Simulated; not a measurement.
Sg V, configuration [Hg] 5f14 6p5.5 6d2 7p0.5 (fractional occupations, a model configuration). All-electron calculation, Dirac Kohn-Sham, XLYP, spin-unpolarised, spherical densities, finite nucleus; open shells fill j = l - 1/2 first; Fermi nuclear charge, rms radius 5.97 fm (estimated from 0.836 A^(1/3) + 0.57 fm). Program: a radial shooting solver on a logarithmic mesh with Libxc functionals.

Radial electron density D(r) = 4 pi r^2 rho(r):

```
   r/bohr * D(r) (the largest magnitude, 212, reaches the edge; | marks zero)
 0.001674 |                      *
 0.001949 |                         *
 0.002287 |                             *
 0.002684 |                                 *
  0.00315 |                                    *
 0.003667 |                                        *
 0.004304 |                                           *
  0.00505 |                                             *
 0.005879 |                                              *
 0.006899 |                                              *
 0.008096 |                                             *
 0.009501 |                                           *
  0.01106 |                                         *
  0.01298 |                                        *
  0.01523 |                                       *
  0.01773 |                                         *
  0.02081 |                                            *
  0.02442 |                                                *
  0.02866 |                                                    *
  0.03336 |                                                      *
  0.03915 |                                                     *
  0.04594 |                                                 *
  0.05349 |                                             *
  0.06277 |                                            *
  0.07366 |                                                *
  0.08644 |                                                     *
   0.1006 |                                                      *
   0.1181 |                                                 *
   0.1386 |                                         *
   0.1613 |                                    *
   0.1893 |                                      *
   0.2222 |                                         *
   0.2607 |                                       *
   0.3035 |                               *
   0.3562 |                     *
    0.418 |                *
   0.4866 |               *
    0.571 |               *
   0.6701 |             *
   0.7864 |          *
   0.9155 |       *
    1.074 |     *
    1.261 |   *
    1.468 |  *
    1.722 |*
    2.021 |*
    2.372 *
    2.761 *
     3.24 *
    3.803 *
    4.427 *
    5.195 *
    6.096 *
    7.154 *
```

D(r) has 5 maxima, at r = 0.00647, 0.0339, 0.0967, 0.231, 0.531 bohr, and minima at 0.0146, 0.0593, 0.168, 0.468 bohr, inside which lie 2.18, 10.65, 30.36, 63.84 electrons.

Cost: the calculation behind this took 0.21 s (wall time) on one thread (processor not recorded).
